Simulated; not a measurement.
Consider the hydrogenolysis of a Ga–C bond: `N#[C][GaH][F]` + H₂ → `[F][GaH2]` + `C#N`.

Isolated molecules relaxed with PBE0-D4/def2-TZVP; ΔE leaves out vibrations. CCSD(T)/CBS is the MP2 limit (def2-TZVPP, def2-QZVPP) plus CCSD(T) − MP2 in def2-TZVPP, frozen cores. This one scheme is used for every species. DFT in def2-TZVPP. B3LYP here is the variant with VWN-RPA as its local correlation; programs differ in this. HSE06 is defined as in plane-wave codes. For Ga outer-core shells are correlated without core-valence functions, which leaves a few kJ/mol of doubt a bond. Scalar relativity is left out up to krypton.

```tsv
level	ΔE (kJ/mol)	difference from CCSD(T)/CBS
LDA (SPW92)	11.2	-10.6
revPBE-D4	21.1	-0.7
BLYP-D4	18.9	-2.9
r2SCAN-D4	20.8	-1.0
B97M-V	9.4	-12.4
PBE0-D4	16.5	-5.3
B3LYP-D4	17.0	-4.8
r2SCANh-D4	19.9	-1.9
r2SCAN0-D4	18.9	-2.9
HSE06-D4	16.7	-5.1
BHLYP-D4	16.4	-5.4
ωB97X-V	18.0	-3.8
ωB97M-V	18.1	-3.7
B2PLYP	18.8	-3.0
PBE	14.6	-7.2
revPBE	15.2	-6.6
BLYP	12.6	-9.2
r2SCAN	20.0	-1.8
PBE0	13.8	-8.0
B3LYP	12.0	-9.8
r2SCANh	19.1	-2.7
r2SCAN0	17.9	-3.9
BHLYP	11.5	-10.3
CAM-B3LYP	11.5	-10.3
LC-ωPBE	13.9	-7.9
RPA@PBE/def2-TZVPP	23.9	2.1
HF/def2-SVP	5.1	-16.7
MP2/def2-SVP	22.4	0.6
CCSD(T)/def2-SVP	16.1	-5.7
HF/def2-TZVPP	10.0	-11.8
MP2/def2-TZVPP	30.3	8.5
SCS-MP2/def2-TZVPP	26.4	4.6
CCSD/def2-TZVPP	20.4	-1.4
CCSD(T)/def2-TZVPP	24.2	2.4
HF/def2-QZVPP	9.5	-12.3
MP2/def2-QZVPP	28.7	6.9
SCS-MP2/def2-QZVPP	24.9	3.1
HF/CBS(def2)	9.4	-12.4
MP2/CBS(def2)	27.8	6.0
CCSD/CBS(def2)	18.0	-3.8
CCSD(T)/CBS	21.8	0
```

Largest T1 diagnostic among the species: 0.015.

At CCSD(T), def2-SVP lies −5.7 kJ/mol from the extrapolated value and def2-TZVPP +2.4 kJ/mol. The D4 term adds +5.1 kJ/mol with B3LYP and +2.7 kJ/mol with PBE0; it sums over pairs of atoms, weighted by their polarisabilities, and B3LYP, whose exchange is more repulsive, gets the larger term.

CCSD(T)/CBS has its own doubt, a few kJ/mol and more with outer-core shells, so smaller differences from it don't rank the levels.

Wall times of runs on species here (2 to 5 atoms): revPBE-D4/def2-TZVPP single point (4 runs), 0.1 to 1.1 s each on 2 threads; BHLYP-D4/def2-TZVPP single point (4 runs), 0.1 to 2.7 s each on 2 threads; r2SCANh-D4/def2-TZVPP single point (4 runs), 0.2 to 3.1 s each on 2 threads; LC-wPBE/def2-TZVPP single point, 1.9 s on 2 threads; CCSD(T)/def2-QZVPP single point (3 runs), 0.15 to 7 s each on 2 threads, plus one NVIDIA H100 GPU for one of the runs; PBE0-D4/def2-TZVP vibrational analysis (4 runs), 0.15 to 45 s each on 2 threads. The processor wasn't recorded. Some GPUs were shared, and the program was a development build.
